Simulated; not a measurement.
Consider the formal exchange of groups at the Al–Al bond: `[CH3][Al]([NH2])[AlH2]` + `CCC(C)O` → `[CH3][Al]([CH3])[NH2]` + `CC[CH](O)[AlH2]`.

Isolated molecules relaxed with PBE0-D4/def2-TZVP; ΔE leaves out vibrations. CCSD(T)/CBS is the MP2 limit (def2-TZVPP, def2-QZVPP) plus CCSD(T) − MP2 in def2-TZVPP, frozen cores. Functionals use def2-TZVPP. B3LYP here is the variant with VWN-RPA as its local correlation; programs differ in this. Each species was taken in one conformer, which may not be the lowest.

`[CH3][Al]([NH2])[AlH2]`:

```xyz
11

C     0.827    1.649    0.606
Al   -0.157    0.053    0.043
N    -1.917    0.046    0.283
Al    0.827   -2.102   -1.030
H     1.606    1.397    1.332
H     0.178    2.404    1.059
H     1.338    2.115   -0.244
H    -2.458    0.794    0.689
H    -2.525   -0.716    0.026
H     2.394   -2.356   -1.213
H    -0.114   -3.285   -1.551
```

`CCC(C)O`:

Z-matrix (Å, degrees):
```
C
C 1 1.519
H 1 1.094 2 111.8
H 1 1.092 2 111.3 3 119.1
H 1 1.094 2 111.3 3 -120.9
C 2 1.522 1 113.7 3 64.4
H 2 1.096 1 110.1 3 -57.3
H 2 1.095 1 109.5 3 -174.5
O 6 1.419 2 111.8 1 -60.8
C 6 1.511 2 112.1 1 179.6
H 6 1.103 2 108.2 1 59.5
H 9 0.960 6 108.4 2 60.8
H 10 1.093 6 110.1 2 60.7
H 10 1.092 6 110.7 2 -59.4
H 10 1.091 6 110.5 2 -179.9
```

`[CH3][Al]([CH3])[NH2]`:

```xyz
12

C     0.179    1.249   -1.392
Al   -0.113    0.053    0.125
C     0.819   -1.650    0.351
N    -1.294    0.531    1.360
H    -0.481    2.119   -1.378
H     1.210    1.618   -1.409
H     0.023    0.729   -2.344
H     0.308   -2.448   -0.197
H     0.869   -1.962    1.398
H     1.842   -1.610   -0.035
H    -1.517   -0.003    2.184
H    -1.845    1.374    1.337
```

`CC[CH](O)[AlH2]`:

Z-matrix (Å, degrees):
```
C
C 1 1.522
H 1 1.094 2 111.7
H 1 1.092 2 111.4 3 -119.2
H 1 1.094 2 111.0 3 120.7
C 2 1.528 1 113.7 3 -63.1
H 2 1.097 1 109.0 3 59.6
H 2 1.097 1 109.2 3 175.7
Al 6 1.981 2 112.9 1 -176.4
O 6 1.427 2 112.6 1 61.1
H 6 1.107 2 106.9 1 -59.1
H 9 1.592 6 117.2 2 58.1
H 9 1.585 6 122.4 2 -121.6
H 10 0.962 6 108.8 2 -60.9
```

| level | ΔE (kcal/mol) | difference from CCSD(T)/CBS |
| --- | --- | --- |
| PBE-D4 | 2.0 | 0.7 |
| r2SCAN-D4 | 0.2 | -1.1 |
| PBE0-D4 | 2.5 | 1.2 |
| B3LYP-D4 | -0.5 | -1.8 |
| ωB97X-V | 1.3 | 0.0 |
| ωB97M-V | -2.3 | -3.6 |
| B2PLYP | -0.1 | -1.4 |
| PBE | 2.2 | 0.9 |
| r2SCAN | 0.3 | -1.0 |
| PBE0 | 2.8 | 1.5 |
| B3LYP | -0.1 | -1.4 |
| HF/def2-TZVPP | 3.5 | 2.2 |
| MP2/def2-TZVPP | -0.3 | -1.6 |
| SCS-MP2/def2-TZVPP | 0.7 | -0.6 |
| CCSD/def2-TZVPP | 2.4 | 1.1 |
| CCSD(T)/def2-TZVPP | 2.2 | 0.9 |
| HF/def2-QZVPP | 3.3 | 2.0 |
| MP2/def2-QZVPP | -0.9 | -2.2 |
| SCS-MP2/def2-QZVPP | 0.1 | -1.2 |
| HF/CBS(def2) | 3.2 | 1.9 |
| MP2/CBS(def2) | -1.2 | -2.5 |
| CCSD/CBS(def2) | 1.5 | 0.2 |
| CCSD(T)/CBS | 1.3 | 0 |

Largest T1 diagnostic among the species: 0.011.

In def2-TZVPP, CCSD(T) changes the Hartree–Fock value by −1.3 kcal/mol (the triples alone add −0.2 kcal/mol) and MP2 changes it by −3.8 kcal/mol.

CCSD(T)/CBS has its own doubt, a few kJ/mol and more with outer-core shells, so smaller differences from it don't rank the levels.

Wall times of runs on species here (11 to 15 atoms): PBE-D4/def2-TZVPP single point (4 runs), 1.8 to 3.6 s each; B3LYP-D4/def2-TZVPP single point (4 runs), 3.1 to 7 s each; B97M-V/def2-TZVPP single point (3 runs), 4.4 to 11 s each; wB97M-V/def2-TZVPP single point (4 runs), 6 to 15 s each; PBE0-D4/def2-TZVP relaxation (4 runs), 11 to 84 s each; CCSD(T)/def2-TZVPP single point (4 runs), 86 s to 6.6 min each. They ran on 2 to 4 threads of various Arm Neoverse and Intel Xeon processors. The hosts were shared with other jobs. The program was a development build.
